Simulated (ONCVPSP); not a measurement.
# Before and after: ONCV potential for Pu

```json
{
  "Element": "Pu (Z = 94)",
  "Generator": "ONCVPSP 4.0.1",
  "Type": "optimised norm-conserving Vanderbilt (ONCV)",
  "Functional": "PBE",
  "Relativity": "scalar-relativistic",
  "Frozen core": "[Xe] 4f14 5d10",
  "Valence charge": "16",
  "Reference configuration": "5f5 6s2 6p6 6d1 7s2",
  "Partial waves": "6s+7s: rc 2.70 bohr, ncon 3, nbas 8, qcut 5.7 1/bohr, 2 projectors; 6p: rc 1.65 bohr, ncon 4, nbas 7, qcut 5.1 1/bohr, 2 projectors, debl 3.9 Ha; 6d: rc 4.00 bohr, ncon 3, nbas 7, qcut 4.6 1/bohr, 2 projectors, debl 3.6 Ha; 5f: rc 1.15 bohr, ncon 4, nbas 7, qcut 11.1 1/bohr, 2 projectors, debl 3.9 Ha",
  "Local potential": "polynomial inside 0.90 bohr (lpopt 4, dvloc0 4 Ha)",
  "Core correction": "Teter function, fcfact 2, rcfact 1.15"
}
```

Change: all radii but the core radius scaled by about 1.32 (s 3.56, p 2.18, d 5.28, f 1.52 bohr); local potential polynomial inside 1.18 bohr (lpopt 4, dvloc0 4 Ha).

Cutoffs: the cutoffs (Ha) at which the residual kinetic energy of the hardest occupied pseudo-wave falls to 1 and 0.1 mHa per electron; they do not see the model core or the augmentation charge, which bear on the density cutoff. Errors are all-electron minus pseudo energies relative to the spin-unpolarised reference configuration.

**Question.** What does the change do?

**Answer.** The potential gets softer (60 Ha and 132 Ha → 48 Ha and 54 Ha); the bound ghost in s disappears; the lowest positive-energy flag moves from p at 12.2 eV to s at 4.8 eV; the number of tests with a reliable result goes from 3 to 4; of the 3 tests that both files solve, the error grows in 2 and shrinks in 0 by more than 15 % and 0.3 meV (median size 86.5 → 109.1 meV). A larger radius leaves more room for a smooth pseudo-wave, so fewer plane waves are needed.

| quantity | base | changed |
| --- | --- | --- |
| cutoff, loose | 60 Ha | 48 Ha |
| cutoff, tight | 132 Ha | 54 Ha |
| loose cutoff by channel | s 8.6 Ha, p 22 Ha, d 5.0 Ha, f 60 Ha | s 4.0 Ha, p 11 Ha, d 3.8 Ha, f 48 Ha |
| bound ghosts | s | none |
| GHOST(+) flags under 300 eV | p at 12.2 eV, d at 94.8 eV | s at 4.8 eV, p at 149.0 eV, d at 208.5 eV |
| tests with a reliable result | 3 of 4 | 4 of 4 |
| error for 5f6 6s2 6p6 6d0 7s2, meV [ΔE -1.83 eV] | -90 | -127 |
| error for 5f6 6s2 6p6 6d0 7s1, meV [ΔE 4.50 eV] | -87 | -109 |
| error for 5f6 6s2 6p6 6d0 7s0, meV [ΔE 16.22 eV] | -76 | -69 |
| rms error of d²Exc/dni dnj with the model core, mHa | 3.25 | 3.48 |

 A true bound ghost makes a file unfit for plane-wave use even where its test errors are small: the radial tests pick states by their node count and pass the ghost by.

Run times: of two timed runs behind this, the shorter took 5.8 s of wall time and the longer 11 s, on one thread (processor not recorded).
